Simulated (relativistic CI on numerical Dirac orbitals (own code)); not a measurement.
Level scheme of Mt LXVIII

Computed by Dirac-Coulomb-Breit CI, separate exchange-only KLI orbitals for each configuration, a model potential for QED, unscaled Slater integrals (own radial code, finite nucleus).

CI space (outside the closed core [Ar] 3d10): 4s²4p⁶4d⁶, 4s²4p⁶4d⁵4f, 4s²4p⁵4d⁷, 4s²4p⁴4d⁸, 4s4p⁶4d⁷, 4s4p⁶4d⁶4f, 4p⁶4d⁸, 4s²4p⁶4d⁵5s, 4s4p⁵4d⁸, 4s²4p⁶4d⁵5d, 4s²4p⁴4d⁷5s, 4s²4p⁶4d⁴5s², 4s²4p⁶4d⁵6s, 4s4p⁶4d⁶5s, 4s4p⁶4d⁵5s², 4p⁶4d⁷5s. Levels of other configurations are missing.

The lowest level is 4s²4p⁶4d⁶ ³F4, with 43 % of that term; Hund's rules for 4s²4p⁶4d⁶ give ⁵D with J = 4, of which the calculation keeps J, while another term leads.

```tsv
No.	Configuration	Term	J	E (eV)	%	Next component (%)	Lifetime (s)
1	4s²4p⁶4d⁶	³F	4	0.000	43	23 ⁵D	
2	4s²4p⁶4d⁶	³P	2	5.294	35	23 ³D	6.05e+01
3	4s²4p⁶4d⁶	³P	0	18.987	59	32 ¹S	1.34e-01
4	4s²4p⁶4d⁶	⁵D	3	130.320	52	31 ³F	3.53e-08
5	4s²4p⁶4d⁶	⁵D	4	130.705	47	23 ³H	4.10e-08
6	4s²4p⁶4d⁶	⁵D	1	133.499	39	32 ³P	3.02e-08
7	4s²4p⁶4d⁶	³G	5	136.746	63	37 ³H	1.88e-07
8	4s²4p⁶4d⁶	³H	6	137.202	62	38 ¹I	1.53e-04
9	4s²4p⁶4d⁶	³F	2	141.060	46	28 ³P	6.58e-08
10	4s²4p⁶4d⁶	³D	3	142.499	35	23 ³G	1.19e-07
11	4s²4p⁶4d⁶	³P	0	147.688	52	42 ¹S	5.08e-06
12	4s²4p⁶4d⁶	³P	1	152.163	76	20 ³D	8.32e-08
13	4s²4p⁶4d⁶	¹G	4	152.549	51	25 ³F	3.42e-06
14	4s²4p⁶4d⁶	³F	3	153.170	58	37 ¹F	1.95e-07
15	4s²4p⁶4d⁶	¹D	2	153.414	32	25 ³P	6.11e-07
16	4s²4p⁶4d⁶	⁵D	2	264.047	66	20 ³P	1.82e-08
17	4s²4p⁶4d⁶	⁵D	0	265.465	67	30 ¹S	1.61e-08
18	4s²4p⁶4d⁶	³H	4	268.338	42	32 ³F	2.40e-08
19	4s²4p⁶4d⁶	⁵D	3	269.867	39	19 ³G	2.46e-08
20	4s²4p⁶4d⁶	³H	5	271.874	63	37 ³G	3.93e-08
21	4s²4p⁶4d⁶	¹I	6	274.541	62	38 ³H	7.08e-08
22	4s²4p⁶4d⁶	³F	3	276.361	44	33 ³G	3.54e-08
23	4s²4p⁶4d⁶	³D	1	276.374	51	37 ³P	2.88e-08
24	4s²4p⁶4d⁶	¹G	4	278.834	46	41 ³G	5.14e-08
25	4s²4p⁶4d⁶	³F	2	279.496	35	31 ³P	4.44e-08
26	4s²4p⁶4d⁶	³F	2	287.494	62	22 ³P	2.88e-08
27	4s²4p⁶4d⁶	³F	4	291.523	62	34 ¹G	4.82e-08
28	4s²4p⁶4d⁶	¹D	2	302.141	70	14 ³P	5.84e-08
29	4s²4p⁶4d⁶	¹S	0	314.535	75	24 ³P	4.78e-08
30	4s²4p⁶4d⁵4f	³H°	4	353.180	22	20 ³G°	5.71e-11
31	4s²4p⁶4d⁵4f	³G°	3	355.710	21	20 ³F°	5.47e-11
32	4s²4p⁶4d⁵4f	³F°	2	358.446	25	18 ³D°	3.11e-10
33	4s²4p⁶4d⁵4f	³H°	5	362.380	19	19 ³I°	1.16e-08
34	4s²4p⁶4d⁵4f	³D°	1	364.462	26	23 ⁵D°	3.73e-11
35	4s²4p⁶4d⁵4f	³P°	0	366.082	47	37 ⁵D°	1.32e-08
36	4s²4p⁶4d⁵4f	³F°	4	401.877	27	17 ³G°	7.82e-12
37	4s²4p⁶4d⁶	³P	1	402.578	55	45 ⁵D	1.25e-08
38	4s²4p⁶4d⁵4f	³H°	6	403.879	31	25 ⁵G°	5.46e-09
39	4s²4p⁶4d⁵4f	³D°	2	408.482	22	16 ³P°	5.54e-12
40	4s²4p⁶4d⁶	¹G	4	411.657	32	25 ³F	1.90e-08
41	4s²4p⁶4d⁵4f	³G°	5	413.890	23	14 ³H°	1.54e-12
42	4s²4p⁶4d⁶	¹D	2	415.086	25	25 ³P	1.93e-08
43	4s²4p⁶4d⁵4f	³F°	3	416.082	19	18 ³D°	2.17e-12
44	4s²4p⁶4d⁶	³F	3	416.865	35	22 ¹F	1.98e-08
45	4s²4p⁶4d⁵4f	³D°	1	429.096	29	23 ³P°	2.22e-12
46	4s²4p⁵4d⁷	⁵G°	6	439.064	54	38 ³H°	2.79e-11
47	4s²4p⁵4d⁷	³P°	0	444.204	59	33 ¹S°	2.62e-11
48	4s²4p⁵4d⁷	³G°	5	446.521	38	28 ⁵F°	1.78e-12
49	4s²4p⁵4d⁷	³D°	3	447.161	44	16 ³F°	2.98e-12
50	4s²4p⁵4d⁷	³F°	4	456.951	47	20 ⁵D°	3.27e-12
51	4s²4p⁵4d⁷	³P°	2	457.028	31	23 ¹D°	3.25e-12
52	4s²4p⁵4d⁷	³F°	4	460.574	35	15 ⁵D°	2.00e-12
53	4s²4p⁵4d⁷	³P°	2	461.185	27	20 ¹D°	1.68e-12
54	4s²4p⁵4d⁷	³D°	3	463.419	26	12 4s²4p⁶4d⁵4f ³D°	1.27e-12
55	4s²4p⁵4d⁷	³P°	1	468.393	19	14 ¹P°	1.50e-12
56	4s²4p⁵4d⁷	³D°	3	468.771	45	12 ¹F°	3.17e-12
57	4s²4p⁵4d⁷	¹P°	1	478.371	24	22 ³D°	1.96e-12
58	4s²4p⁶4d⁵4f	³H°	4	480.206	21	20 ⁵F°	8.61e-11
59	4s²4p⁶4d⁵4f	³G°	3	481.359	21	19 ⁵F°	2.79e-11
60	4s²4p⁶4d⁵4f	⁷F°	2	482.907	22	21 ³F°	3.02e-11
61	4s²4p⁶4d⁵4f	³D°	1	484.723	24	21 ⁷F°	6.68e-12
62	4s²4p⁶4d⁵4f	³H°	5	484.763	24	21 ⁵I°	6.92e-11
63	4s²4p⁶4d⁵4f	³I°	6	484.817	30	29 ³K°	1.04e-10
64	4s²4p⁶4d⁵4f	⁵D°	0	484.937	32	28 ⁷F°	4.67e-11
65	4s²4p⁶4d⁵4f	³I°	5	486.397	19	19 ³G°	1.45e-10
66	4s²4p⁶4d⁵4f	⁵H°	3	487.076	22	20 ⁵G°	1.45e-11
67	4s²4p⁶4d⁵4f	³G°	4	487.838	21	19 ⁵H°	3.53e-11
68	4s²4p⁶4d⁵4f	⁵G°	2	488.155	44	18 ³F°	1.31e-10
69	4s²4p⁶4d⁵4f	³K°	7	488.456	31	22 ³L°	3.84e-10
70	4s²4p⁶4d⁵4f	³F°	3	490.180	24	16 ³G°	8.20e-11
```

Energies count from the lowest computed level; ° marks odd parity; lifetimes are radiative, by E1, M1, E2, M2 decay to levels of this space only.

The mean weight of the leading LS term, summed over parents, in these 70 levels is 40 %, and that of the leading jj configuration (from the same eigenvectors) 95 %, so jj coupling describes them better and the LS labels are nominal.

At this charge energies of transitions that change n are usually good to better than 1 %, and those within a shell (Δn = 0) to a few per cent.

LS names give the leading component of a level, which can be under half, so a name can repeat, a term be missing and a line seem to break the LS rules.

The calculation behind this took 2.8 s on one thread (processor not recorded).
